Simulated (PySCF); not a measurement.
Someone meant to run TPSS/3-21G in PySCF on FIn, triplet, geometry from GFN2-xTB (such geometries of metal compounds can be far from the true shape) (the spin is typed, not shown lowest) (all electrons, no relativity).

The PySCF input:
```python
from pyscf import gto, scf, dft

mol = gto.M(
    atom='''
In   -0.000000   -0.000000   -0.344905
F     0.000000    0.000000    1.877813
''',
    basis='3-21g',
    charge=0,
    spin=2,
    verbose=4,
    unit='Bohr',
)

mf = dft.UKS(mol)
mf.xc = 'tpss'
mf.kernel()
mf.analyze()
```

What the program printed (banner, timings and long lists left out):

```
PySCF version 2.14.0

[INPUT] verbose = 4
[INPUT] num. atoms = 2
[INPUT] num. electrons = 58
[INPUT] charge = 0
[INPUT] spin (= nelec alpha-beta = 2S) = 2
[INPUT] symmetry False subgroup None
[INPUT] Mole.unit = Bohr
[INPUT] Symbol           X                Y                Z      unit          X                Y                Z       unit  Magmom
[...]
nuclear repulsion = 198.40573568037
number of shells = 18
number of NR pGTOs = 96
number of NR cGTOs = 40
basis = 3-21g
ecp = {}

******** <class 'pyscf.dft.uks.UKS'> ********
method = UKS
initial guess = minao
damping factor = 0
level_shift factor = 0
DIIS = <class 'pyscf.scf.diis.CDIIS'>
diis_start_cycle = 1
diis_space = 8
diis_damp = 0
SCF conv_tol = 1e-09
SCF conv_tol_grad = None
SCF max_cycles = 50
direct_scf = True
direct_scf_tol = 1e-13
number electrons alpha = 30  beta = 28
XC library pyscf.dft.libxc version 7.1.2
    S. Lehtola, C. Steigemann, M. J. T. Oliveira, and M. A. L. Marques,  SoftwareX 7, 1–5 (2018)
XC functionals = tpss
    J. Tao, J. P. Perdew, V. N. Staroverov, and G. E. Scuseria,  Phys. Rev. Lett. 91, 146401 (2003)
    J. P. Perdew, J. Tao, V. N. Staroverov, and G. E. Scuseria,  J. Chem. Phys. 120, 6898 (2004)
    J. Tao, J. P. Perdew, V. N. Staroverov, and G. E. Scuseria,  Phys. Rev. Lett. 91, 146401 (2003)
    J. P. Perdew, J. Tao, V. N. Staroverov, and G. E. Scuseria,  J. Chem. Phys. 120, 6898 (2004)
radial grids:
    Treutler-Ahlrichs [JCP 102, 346 (1995); DOI:10.1063/1.469408] (M4) radial grids

becke partition: Becke, JCP 88, 2547 (1988); DOI:10.1063/1.454033
pruning grids: <function nwchem_prune>
grids dens level: 3
symmetrized grids: False
atomic radii adjust function: <function treutler_atomic_radii_adjust>
small_rho_cutoff = 0
Set gradient conv threshold to 3.16228e-05
tot grids = 36136
init E= -5806.16972603053

cycle= 1 E= -5814.70944831778  delta_E= -8.54  |g|= 0.511  |ddm|= 2.04

cycle= 2 E= -5814.37866298825  delta_E= 0.331  |g|= 1.08  |ddm|=  1.3

cycle= 3 E= -5814.77451834229  delta_E= -0.396  |g|= 0.0962  |ddm|= 1.19

cycle= 4 E= -5814.77896840499  delta_E= -0.00445  |g|= 0.0385  |ddm|= 0.249

cycle= 5 E= -5814.77972754779  delta_E= -0.000759  |g|= 0.00178  |ddm|= 0.0678

cycle= 6 E= -5814.779729209  delta_E= -1.66e-06  |g|= 0.000302  |ddm|= 0.00404

cycle= 7 E= -5814.7797292695  delta_E= -6.05e-08  |g|= 2.54e-05  |ddm|= 0.000723

cycle= 8 E= -5814.77972926973  delta_E= -2.31e-10  |g|= 1.16e-06  |ddm|= 4.5e-05

[...]
converged SCF energy = -5814.77972926974  <S^2> = 2.0007023  2S+1 = 3.0004681
Total Energy =                       -5814.779729269740528
[...]
One-electron Energy =                -8420.392304612554653
Two-electron Energy =                 2407.206839662444509
Two-electron Coulomb Energy =         2574.043304464888024
DFT Exchange-Correlation Energy =     -166.836464802443317
**** MO energy ****
                             alpha | beta                alpha | beta
[...]
To work with the spin densities directly, `use mulliken_meta_spin()` only printing them here.

 ** Mulliken spin pop alpha/beta on meta-lowdin orthogonal AOs **
 ** Mulliken Spin Density (per AO)  **
spin_pop of  0 In 1s        0.00000
spin_pop of  0 In 2s        0.00000
spin_pop of  0 In 3s        0.00000
spin_pop of  0 In 4s       -0.00000
spin_pop of  0 In 5s        0.40828
spin_pop of  0 In 6s        0.02602
spin_pop of  0 In 2px       0.00000
spin_pop of  0 In 2py       0.00000
spin_pop of  0 In 2pz       0.00001
spin_pop of  0 In 3px       0.00000
spin_pop of  0 In 3py       0.00001
spin_pop of  0 In 3pz       0.00004
spin_pop of  0 In 4px      -0.00001
spin_pop of  0 In 4py       0.00001
spin_pop of  0 In 4pz       0.00076
spin_pop of  0 In 5px       0.00912
spin_pop of  0 In 5py       0.92304
spin_pop of  0 In 5pz       0.20379
spin_pop of  0 In 6px       0.00041
spin_pop of  0 In 6py       0.00552
spin_pop of  0 In 6pz       0.00873
spin_pop of  0 In 3dxy      0.00000
spin_pop of  0 In 3dyz      0.00001
spin_pop of  0 In 3dz^2     0.00004
spin_pop of  0 In 3dxz     -0.00000
spin_pop of  0 In 3dx2-y2    0.00000
spin_pop of  0 In 4dxy      0.00000
spin_pop of  0 In 4dyz      0.00232
spin_pop of  0 In 4dz^2     0.04837
spin_pop of  0 In 4dxz     -0.00094
spin_pop of  0 In 4dx2-y2    0.00001
spin_pop of  1 F 1s        0.00002
spin_pop of  1 F 2s        0.02191
spin_pop of  1 F 3s        0.00101
spin_pop of  1 F 2px      -0.00550
spin_pop of  1 F 2py       0.06506
spin_pop of  1 F 2pz       0.27787
spin_pop of  1 F 3px       0.00003
spin_pop of  1 F 3py       0.00091
spin_pop of  1 F 3pz       0.00314
 ** Mulliken Spin Density (per atom)  **
spin density of  0 In =      1.63555
spin density of  1 F =      0.36445
 ** Mulliken pop alpha/beta on meta-lowdin orthogonal AOs **
 ** Mulliken pop       alpha | beta **
[...]
In total            30.00000 | 28.00000
 ** Mulliken atomic charges   ( Nelec_alpha | Nelec_beta ) **
charge of  0In =      0.11056  (    25.26249     23.62695 )
charge of  1F =     -0.11056  (     4.73751      4.37305 )
Dipole moment(X, Y, Z, Debye):  0.00000,  0.00000,  0.91429
```

Question: What went wrong, and how is it mended?

Answer: unit='Bohr' was typed over coordinates in ångström. The run ends without an error, but with the wrong result: -5814.77973 Eh against -5816.11724 Eh for the correct input (839.3 kcal/mol). Signs: nuclear repulsion 198.41 Eh in place of 104.99 Eh. Mend: drop the unit.
```diff
     spin=2,
-    unit='Bohr',
 )
```
